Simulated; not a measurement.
Problem. Coulomb parameter of the 6d shell of neutral meitnerium in the model configuration [Rn] 5f14 6d7.5 7s1.5, as a second difference U = [E(n + 0.5) + E(n - 0.5) - 2 E(n)] / (0.5)^2 with all orbitals relaxed. "Bare": the charge of the atom changes with n. "Screened": the 7s shell takes up the change at fixed total charge, which measures U(6d,6d) + U(7s,7s) - 2 U(6d,7s). Calculated with a radial shooting solver on a logarithmic mesh with Libxc functionals: Dirac Kohn-Sham, PBE, spin-unpolarised, spherical densities, point nucleus; open shells are shared between the two j in proportion to 2j + 1. Estimate both.

Solution. U(bare) = 8.314 eV, U(screened by 7s) = 0.342 eV. The step up makes a negative ion, whose loosely bound charge lowers the bare value.

Run times: 5 timed runs behind this took 0.16 to 0.18 s of wall time each (median 0.17 s), on one thread (processor not recorded).
